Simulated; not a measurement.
Reaction (redistribution): `[O]=[Nb]([F])([F])[Cl]` + `C[SiH](F)[SiH2]O` → `[O]=[Nb]([OH])([F])[F]` + `C[SiH](F)[SiH2]Cl`

Isolated molecules relaxed with PBE0-D4/def2-TZVP; ΔE leaves out vibrations. CBS: MP2 limit from def2 TZ/QZ plus the TZ coupled-cluster correction, frozen cores. Functionals use def2-TZVPP. B3LYP here is the variant with VWN-RPA as its local correlation; programs differ in this. def2 core potentials past Kr. For Nb outer-core shells are correlated without core-valence functions, which leaves a few kJ/mol of doubt a bond. Each species was taken in one conformer, which may not be the lowest.

Is it downhill or uphill in electronic energy at CCSD(T)/CBS, and by how much? (Estimate.)

The program gave: Nearly level: ΔE = +0.3 kJ/mol.

What do these levels give: revPBE-D4, r2SCAN-D4, r2SCAN0-D4, B2PLYP, B3LYP, RPA@PBE/def2-TZVPP? (Best estimate.)

The calculation gave: revPBE-D4 -5.5, r2SCAN-D4 -0.3, r2SCAN0-D4 -0.6, B2PLYP 3.2, B3LYP 0.7, RPA@PBE/def2-TZVPP 3.2 kJ/mol.

Largest T1 diagnostic among the species: 0.022, so the coupled-cluster value is less sure than usual.

At CCSD(T), def2-SVP lies −13.6 kJ/mol from the extrapolated value and def2-TZVPP +1.7 kJ/mol. Leaving LDA and LC-ωPBE aside and taking each functional with its dispersion term where it has one, the values, not all of them listed here, spread over 8.8 kJ/mol, from revPBE-D4 to B97M-V.

Wall-clock times of runs on species here (5 to 12 atoms): revPBE-D4/def2-TZVPP single point (4 runs), 1.4 to 7.1 s each; PBE0-D4/def2-TZVPP single point (4 runs), 1.9 to 10 s each; B97M-V/def2-TZVPP single point (4 runs), 4.1 to 20 s each; CCSD(T)/def2-TZVPP single point (4 runs), 26 s to 7.3 min each. They ran on 4 threads of AMD EPYC or Intel Xeon at 2.8 GHz (where recorded). Some hosts were shared with other jobs. The program was a development build.
